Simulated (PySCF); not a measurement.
Chain-length series, carbosilane methoxy/cyano (end groups after the name). Gas-phase values, no solvent. One relaxed conformer stands for each flexible species; it need not be the lowest. Strings in code marks are SMILES.

Computed with PBE-D3(BJ)/def2-TZVP // B3LYP-D3(BJ)/def2-SVP run with PySCF. All candidates: neutral, multiplicity 1. Excitations are Tamm–Dancoff values on a coarser integration grid. The basis has no diffuse functions, so Rydberg states are missing or too high.

| Property | Result |
|---|---|
| T1 excitation (TDA) | 5.99 eV |
| HOMO | -7.04 eV |
| S1 excitation (TDA) | 6.24 eV |

Problem. Which member has these values?
A) `CO[SiH2]C[SiH2]C[SiH2]CC#N`
B) `CO[SiH2]C[SiH2]CC#N`
C) `CO[SiH2]CC#N`

Solution. C, `CO[SiH2]CC#N`. The others give `CO[SiH2]C[SiH2]C[SiH2]CC#N`: 5.66 eV, -6.63 eV, 5.75 eV; `CO[SiH2]C[SiH2]CC#N`: 5.65 eV, -6.76 eV, 5.80 eV
